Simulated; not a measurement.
The protactinium ion Pa3+, configuration [Rn] 5f2.

All-electron calculation, Dirac Kohn-Sham, LDA (Slater exchange, Perdew-Zunger correlation), spin-unpolarised, spherical densities, finite nucleus; open shells are shared between the two j in proportion to 2j + 1; Fermi nuclear charge, rms radius 5.6995 fm. Program: a radial shooting solver on a logarithmic mesh with Libxc functionals.

Energy parts (eV):
| part | energy |
|---|---|
| total | -742090.51 |
| kinetic | 902080.50 |
| electron-nucleus | -1907441.76 |
| Hartree | 275636.76 |
| exchange-correlation | -12366.00 |

Orbitals (lengths in bohr, moments of r in powers of bohr; <r^-3> diverges for s and p1/2; r(max) is where P^2 peaks; r(90%) holds 90 % of the orbital's charge):
orbital      occ.  eigenvalue (eV)    r(max)  r(90%)  <r^-3>
1s1/2           2        -112568.3  0.008297  0.0257       -
2s1/2           2        -20957.82   0.04942  0.0909       -
2p1/2           2        -20228.21   0.03533  0.0788       -
2p3/2           4        -16606.99   0.04414  0.0922   33930
3s1/2           2        -5286.247    0.1394   0.221       -
3p1/2           2        -4949.227    0.1290   0.213       -
3p3/2           4        -4117.520    0.1466   0.238    8373
3d3/2           4        -3571.863    0.1127   0.213    1489
3d5/2           6        -3401.942    0.1174   0.220    1153
4s1/2           2        -1352.176    0.3104   0.467       -
4p1/2           2        -1200.006    0.3062   0.471       -
4p3/2           4        -984.1515    0.3406   0.521    2194
4d3/2           4        -738.4466    0.3285   0.531   365.0
4d5/2           6        -698.6036    0.3384   0.546   275.1
4f5/2           6        -375.6528    0.2884   0.559   67.28
4f7/2           8        -365.3803    0.2927   0.567   63.05
5s1/2           2        -315.2499    0.6472   0.965       -
5p1/2           2        -256.4561    0.6665    1.01       -
5p3/2           4        -205.8853    0.7389    1.13   511.6
5d3/2           4        -119.4476    0.8027    1.30   69.48
5d5/2           6        -111.9985    0.8269    1.34   51.62
6s1/2           2         -67.7992     1.384    2.13       -
6p1/2           2         -50.7779     1.510    2.40       -
6p3/2           4         -42.2459     1.700    2.70   84.16
5f5/2    0.857143         -24.7623     1.100    2.37   5.255
5f7/2     1.14286         -24.0061     1.122    2.43   4.802
6d3/2           0         -22.5250     2.220    3.71   7.378
6d5/2           0         -21.7392     2.295    3.82   5.474
7s1/2           0         -21.4779     3.096    4.64       -

The highest occupied level is 5f7/2 at -24.006 eV. Summed over all electrons, <r^2> = 52.29 bohr^2, which gives a Langevin (diamagnetic) susceptibility term of -41.4 x 10^-6 cm^3/mol. The electron density at the nucleus is 5.698e+06 e/bohr^3. The density falls to 0.001 e/bohr^3 at r = 3.65 bohr.

The calculation behind this needed 0.2 s of wall time on one thread of Intel Xeon Platinum 8375C. The host was shared with other jobs, which can slow a run.
